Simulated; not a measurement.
Consider the formal exchange of groups at a B–As bond: `B[AsH]N` + propane → `BC` + `CC[AsH]N`.

Program: an electronic-structure code. Geometries: PBE0-D4/def2-TZVP. ΔE: electronic, gas phase. CBS: MP2 limit from def2 TZ/QZ plus the TZ coupled-cluster correction, frozen cores. This one scheme is used for every species. DFT in def2-TZVPP. B3LYP here is the variant with VWN-RPA as its local correlation; programs differ in this. For As outer-core shells are correlated without core-valence functions, which leaves a few kJ/mol of doubt a bond. Scalar relativity is left out up to krypton. One conformer a species, not always the lowest.

```
          level  ΔE (kcal/mol)
       B3LYP-D4           -2.0
CCSD/def2-TZVPP           -1.8
 MP2/def2-QZVPP           -2.7
 CCSD/CBS(def2)           -1.7
```

(1) What does CCSD(T)/CBS give? (Estimate.)

Largest T1 diagnostic among the species: 0.014.

Results:

(1) Computed: -1.5 kcal/mol. The listed levels differ from it by -0.5, -0.3, -1.2, -0.2 kcal/mol.

CCSD(T)/CBS has its own doubt, a few kJ/mol and more with outer-core shells, so smaller differences from it don't rank the levels.

Wall-clock times of runs on species here (7 to 12 atoms): PBE0-D4/def2-TZVPP single point (4 runs), 1.3 to 3.5 s each on 2 to 4 threads; PBE0-D4/def2-TZVP vibrational analysis (3 runs), 38 s to 1.7 min each on 2 threads. They ran on Arm Neoverse V1 or Arm Neoverse V2 (where recorded). Some hosts were shared with other jobs. The program was a development build.
